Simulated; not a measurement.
The gradient vanishes at this geometry of [WH5]+ (point group C4v).

```xyz
6

W      0.2947     0.0000     0.0000
H     -0.5705     0.0000     1.4451
H     -0.5705     0.0000    -1.4451
H      1.9876     0.0000     0.0000
H     -0.5706     1.4449     0.0000
H     -0.5706    -1.4449     0.0000
```
Charge +1, spin multiplicity 1.

Problem. Is this stationary point a minimum or a saddle point for PBE/def2-TZVP with def2 ECPs, restricted? Give the evidence from the Hessian.

Solution. Saddle of order 2, 258i, 258i cm⁻¹. Harmonic wavenumbers (cm⁻¹): 258i, 258i, 508, 990, 990, 992 (the lowest ones). The lowest imaginary mode moves mainly H2, H3. Stepping along it and relaxing lowers the energy by 2.00 kcal/mol: the bonds are kept, in a shape that is five-coordinate with largest angles of 120° and 120° (that point against this one: sorted bond angles differing by up to 31°), and the point group is then C2v (minimum). Spin–orbit coupling is left out, which matters for heavy atoms.
